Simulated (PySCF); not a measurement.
**Correlation energy of Md⁸⁴⁺ (mendelevium, charge +84)**

[Ne] 3s2 3p5, 2P determinant. Calculation: PySCF 2.14, in an even-tempered Gaussian basis (16 s from 32 bohr⁻², ratio 2.5; 13 p from 41 bohr⁻², ratio 2.5; 4 d from 160 bohr⁻², ratio 2.7; 4 f from 240 bohr⁻², ratio 2.7); scalar relativity by spin-free X2C-1e. Frozen: 1s2; 15 electrons correlated; the 18 highest virtual orbitals of each spin left out.

```json
{"level": "CCSD", "correlation energy (mhartree)": "-737.69"}
{"level": "(T)", "correlation energy (mhartree)": "-0.33"}
{"level": "CCSD(T)", "correlation energy (mhartree)": "-738.02"}
```

Diagnostics: T1 = 0.00011, D1 = 0.0005, largest double amplitude 0.009.

Spin-orbit coupling, absent here, splits the open shell strongly.

Cost of the coupled-cluster step: of the order of 60 core-seconds, for 15 correlated electrons.

At this charge the one-electron X2C treatment keeps the bare 1/r₁₂, with no two-electron picture change or Breit term. The effect here is smaller than on the frozen 1s shell; and a scalar Hamiltonian misses the large spin-orbit splitting of the p shells, which matters for ns² → np² pairs.
